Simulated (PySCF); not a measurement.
Point groups of optimised structures. Method: PBE0/pcSseg-1 in PySCF (dipole) on a GFN2-xTB geometry, gas phase. The symmetry is that of the one conformer found, every atom within 0.08 Å of its image; none is proved a minimum here.

Task: Point group, rotor type and polarity of `[CH3:1][CH:2]([CH3:3])[O:4][CH2:5][S:6](=[O:7])(=[O:8])[OH:9]` with C1–C2–O4–C5 176°, C2–O4–C5–S6 -60°, O4–C5–S6–O7 82°, C5–S6–O9–H -99°?

Result: C1; near-prolate asymmetric top; symmetry number 1; this conformer is chiral (no improper operation); dipole 3.02 D; A, B, C = 2687, 915.6, 867.6 MHz.

Task: `[H]/N=C\C#CC1=C[SiH2][C@H]1C`: symmetry, top, dipole?

Result: C1; near-prolate asymmetric top; symmetry number 1; this conformer is chiral (no improper operation); dipole 2.94 D.

Task: Point group, rotor type and polarity of `[CH3:1][CH:2]([F:3])[F:4]`?

Result: Cs; asymmetric top; symmetry number 1; 2 operations, which sort the 8 atoms into 6 sets; dipole 2.23 D, in the ac plane, which is the mirror; heavy atoms equivalent by symmetry: F3/F4.

Cost: 3 timed runs behind this (PBE0/pcSseg-1 NMR shielding; inputs of 8 to 19 atoms) needed 4.2 to 69 s of wall time each, on one thread of Arm Neoverse N1 (where recorded). Some hosts were shared with other jobs.
